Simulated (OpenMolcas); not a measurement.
Pd2+ with 6 ligands (hydrogen cyanide (N-bound)) in tetragonal octahedral coordination (D4h). The axial distance is 0.92 times the equatorial one, R.

| Property | Result |
| --- | --- |
| Program | OpenMolcas 26.06 |
| Method | CASSCF |
| Basis | ANO-RCC-VDZP [6s5p3d1f] |
| Scalar Hamiltonian | DKH2, point nucleus |
| Active space | 8 electrons in 5 orbitals (4d) |
| State averaging | 2S+1 = 3 even, 10 roots; 2S+1 = 1 even, 15 roots |
| Spin-orbit coupling | state interaction with AMFI integrals over the reference wave functions |

All ligands move together. At R = 2.18 Å the first state of the same spin is 16287 cm-1, and at R = 2.3 Å it is 11316 cm-1.

Q: A third run gives 13574 cm-1. What distance was it run at?

A: With a power law R^-n the two known points give n = -ln(11316 / 16287) / ln(2.3 / 2.18) = 6.80. Then R = 2.18 × (16287 / 13574)^(1/6.80) = 2.239 Å. The run was at 2.24 Å, so the estimate is off by -0.001 Å.

Without dynamic correlation the repulsion within the d shell is too large (B by tens of per cent), so at a given field states of lower spin stand too high. Real 4d8 and 5d8 ions are as a rule square planar and diamagnetic. With metal d orbitals alone the field can be off either way by tens of per cent. Ligand-to-metal charge-transfer states are missing. With no ligand orbital active B as a rule stays too high, so bands that hang on it stand too high and its fall with covalency is understated. No π* orbital is active, which lowers the field, and the bond length is a model value, so 10Dq can be off either way by tens of per cent, and charge-transfer states below the high d-d states are missing. The least metal-like active orbital is 82 % on the metal (Löwdin) and no ligand orbital is active, so the numbers are rough (holds for R = 2.18). The least metal-like active orbital is 84 % on the metal (Löwdin) and no ligand orbital is active, so the numbers are rough (holds for R = 2.24). No measured value stands beside these numbers; the geometry is a model, was not optimised and need not be the one that this ion takes.

Cost: 3 timed runs behind this (inputs of 19 atoms) took 62 to 83 s of wall time each, on one thread of various Arm Neoverse and Intel Xeon processors. Launch command: `OMP_NUM_THREADS=1 MOLCAS_MEM=2457 MOLCAS_PROJECT=a pymolcas a.inp > a.log`. The hosts were shared, so the times are rough.
